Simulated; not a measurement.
A set of 12 reactions (ligand exchange), with CCSD(T)/CBS values in kJ/mol:

```json
{"reaction": "`BrB1CCO1` + NH₃ → `NB1CCO1` + HBr", "ΔE": "-19.9"}
{"reaction": "`C=C(O)B([SiH3])Cl` + `[OH][Mg][O][SiH3]` → `[SiH3][O][Mg][O][SiH3]` + `C=C(O)BCl`", "ΔE": "-143.9"}
{"reaction": "`CO[SiH](Cl)[GeH3]` + NH₃ → `N[SiH](Cl)[GeH3]` + CH₃OH", "ΔE": "34.4"}
{"reaction": "`[NH2][Ga]([F])[GeH3]` + H–F → `[NH2][Ga]([F])[F]` + GeH₄", "ΔE": "-22.9"}
{"reaction": "`[CH3][GeH]([F])[F]` + `CCO` → `CC[O][GeH]([F])[F]` + CH₄", "ΔE": "-43.8"}
{"reaction": "`CC[Si](N)(O)Br` + HCl → `N[Si](O)(Cl)Br` + `CC`", "ΔE": "-96.9"}
{"reaction": "`[SiH3][CH2][AlH][CH2]Cl` + `[SiH3]S` → `[SiH3][CH2][AlH][S][SiH3]` + `CCl`", "ΔE": "-121.8"}
{"reaction": "`C[N](C)[Ga]([NH2])[SH]` + H–F → `[NH2][Ga]([F])[SH]` + `CNC`", "ΔE": "-45.9"}
{"reaction": "`F[SiH2][SiH2]F` + `N[SiH3]` → `F[SiH2]N[SiH3]` + `F[SiH3]`", "ΔE": "-103.9"}
{"reaction": "`COB(S)S` + NH₃ → `COB(N)S` + H₂S", "ΔE": "-26.4"}
{"reaction": "`C[Si](C)(C)Cl` + `Cl[Si](Cl)(Cl)[SeH]` → `C[Si](C)(C)[Se][Si](Cl)(Cl)Cl` + HCl", "ΔE": "23.3"}
{"reaction": "`[Cl][GeH]` + NH₃ → `[NH2][GeH]` + HCl", "ΔE": "39.7"}
```

Program: an electronic-structure code. Geometries: PBE0-D4/def2-TZVP. ΔE: electronic, gas phase. CCSD(T)/CBS is the MP2 limit (def2-TZVPP, def2-QZVPP) plus CCSD(T) − MP2 in def2-TZVPP, frozen cores. Small cases extrapolate CCSD(T) itself. Functionals use def2-TZVPP. B3LYP here is the variant with VWN-RPA as its local correlation; programs differ in this. For Br, Ga, Ge, Mg, Se outer-core shells are correlated without core-valence functions, which leaves a few kJ/mol of doubt a bond. Scalar relativity is left out up to krypton. One conformer a species, not always the lowest. Close contacts that the SMILES don't draw, and that count in the energies: Cl···Al 2.48 Å in `[SiH3][CH2][AlH][CH2]Cl`.

(1) Give the mean, mean absolute and largest difference (level minus CCSD(T)/CBS, kJ/mol) for: PBE0-D4, ωB97M-V, B2PLYP, PBE, PBE0, B3LYP, MP2/def2-TZVPP, CCSD/def2-TZVPP, CCSD(T)/def2-TZVPP, MP2/def2-QZVPP, SCS-MP2/def2-QZVPP, HF/CBS(def2), MP2/CBS(def2), CCSD/CBS(def2). (An estimate is asked.)

The largest T1 diagnostic in the set is 0.015, for `[NH2][GeH]` (customary mark 0.02).

CCSD(T)/CBS is a level of theory with its own doubt, and the functionals carry their triple-zeta basis error, so these figures describe this set and don't rank the functionals.

Answers

(1) Computed: 
```csv
level,mean,mean absolute,largest
PBE0-D4,2.0,5.6,16.9
ωB97M-V,-1.7,5.0,-15.7
B2PLYP,-3.1,6.5,-19.9
PBE,4.1,9.9,25.2
PBE0,1.7,8.4,-19.4
B3LYP,-2.1,10.0,-30.1
MP2/def2-TZVPP,-2.8,4.2,-10.6
CCSD/def2-TZVPP,-2.6,4.3,-12.4
CCSD(T)/def2-TZVPP,-1.5,3.0,-10.0
MP2/def2-QZVPP,-2.2,4.1,-9.0
SCS-MP2/def2-QZVPP,-4.1,4.8,-14.9
HF/CBS(def2),-11.4,19.6,-42.1
MP2/CBS(def2),-1.3,3.8,-7.8
CCSD/CBS(def2),-1.1,2.5,5.2
```

Wall-clock times of runs on species here (2 to 18 atoms): PBE0-D4/def2-TZVPP single point (42 runs), 0.15 to 17 s each on 2 to 4 threads, plus one NVIDIA H100 GPU for 4 of the runs; wB97M-V/def2-TZVPP single point (42 runs), 0.55 to 45 s each on 2 to 4 threads, plus one NVIDIA H100 GPU for 4 of the runs; PBE0-D4/def2-TZVP relaxation (42 runs), 0.6 to 65 s each on 2 to 4 threads, plus one NVIDIA H100 GPU for 8 of the runs; PBE0-D4/def2-TZVP vibrational analysis (31 runs), 1.2 s to 5.4 min each on 2 to 4 threads, plus one NVIDIA H100 GPU for 3 of the runs. They ran on various AMD EPYC, Arm Neoverse and Intel Xeon processors (where recorded). Some hosts and some GPUs were shared, so the times are rough. The program was a development build.
